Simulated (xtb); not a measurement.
xtb was given this input:
```
$ xtb mol.xyz --gfn 2 --opt vtight --json

# file mol.xyz
3

Si    -0.03471761    -0.03615165     0.73241901
F      0.98151834    -0.63778062    -0.33049677
F     -0.93617195     0.63756695    -0.41307862
```

Problem. What does this run give for the dipole moment, HOMO-LUMO gap?

Solution. 
| Quantity | Result |
|---|---|
| dipole moment | 1.52 D |
| HOMO-LUMO gap | 3.71 eV |
